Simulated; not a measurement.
Problem. All-electron atom: the actinium ion Ac79+ in [Ne]. Method: Dirac Kohn-Sham, PBE, spin-unpolarised, spherical densities, finite nucleus; Fermi nuclear charge, rms radius 5.6697 fm; computed with a radial shooting solver on a logarithmic mesh with Libxc functionals. Some entries of the table are withheld. Estimate them.

orbital,occ.,eigenvalue (Ry),<1/r> (bohr^-1),<r^2> (bohr^2)
1s1/2,2,-8440.543,(1),(2)
2s1/2,2,-2004.412,(3),0.004127
2p1/2,2,-1961.710,(4),(5)
2p3/2,4,-1714.594,(6),(7)

Solution. 
(1) 1s1/2 <1/r> (bohr^-1): 115.7
(2) 1s1/2 <r^2> (bohr^2): 0.0002868
(3) 2s1/2 <1/r> (bohr^-1): 29.50
(4) 2p1/2 <1/r> (bohr^-1): 29.40
(5) 2p1/2 <r^2> (bohr^2): 0.002848
(6) 2p3/2 <1/r> (bohr^-1): 22.29
(7) 2p3/2 <r^2> (bohr^2): 0.003939

Time and hardware: the calculation behind this took 0.04 s (wall time) on one thread (processor not recorded).
